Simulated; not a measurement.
Values are calculated unless marked as measured or tabulated.
All-electron atom: Kr2+ in [Ar] 3d10 4s2 4p4.

Level of theory: Dirac Kohn-Sham, AM05, spin-unpolarised, spherical densities, finite nucleus; open shells fill j = l - 1/2 first; Fermi nuclear charge, rms radius 4.1884 fm (a radial shooting solver on a logarithmic mesh with Libxc functionals).

Energy parts (hartree):
part                       energy
total                 -2785.78071
kinetic                2860.10603
electron-nucleus      -6703.94352
Hartree                1150.58474
exchange-correlation    -92.52795

Orbitals (lengths in bohr, moments of r in powers of bohr; <r^-3> diverges for s and p1/2; r(90%) holds 90 % of the orbital's charge):
orbital	occ.	eigenvalue (hartree)	<r^-3>	<r^2>	r(90%)	<r>
1s1/2	2	-520.2847	-	0.002323	0.0743	0.04153
2s1/2	2	-69.33041	-	0.03974	0.284	0.1834
2p1/2	2	-62.77800	-	0.03044	0.258	0.1575
2p3/2	4	-60.80416	1425	0.03187	0.263	0.1614
3s1/2	2	-10.59784	-	0.3240	0.790	0.5308
3p1/2	2	-8.28403	-	0.3335	0.814	0.5337
3p3/2	4	-7.99287	212.3	0.3466	0.830	0.5442
3d3/2	4	-3.95053	27.69	0.3759	0.905	0.5525
3d5/2	6	-3.90248	26.73	0.3812	0.911	0.5564
4s1/2	2	-1.68949	-	2.559	2.20	1.501
4p1/2	2	-1.15589	-	3.372	2.56	1.715
4p3/2	2	-1.12609	21.84	3.492	2.60	1.746

The highest occupied level is 4p3/2 at -30.642 eV. For comparison, the ionisation energy in NIST's Atomic Spectra Database is 35.84 eV (measured). In exact Kohn-Sham theory the highest level is minus the ionisation energy, but local and semilocal functionals leave it too shallow, through self-interaction and a potential that decays too fast; potentials with the right tail come closer. The electron density at the nucleus is 4.924e+04 e/bohr^3. Summed over all electrons, <r^2> = 25.61 bohr^2, which gives a Langevin (diamagnetic) susceptibility term of -20.3 x 10^-6 cm^3/mol.

Beside tabulated values, note that spin-unpolarised runs miss the spin-polarisation part of the exchange energy of open shells.

Cost: the calculation behind this took 0.13 s on one thread (processor not recorded).
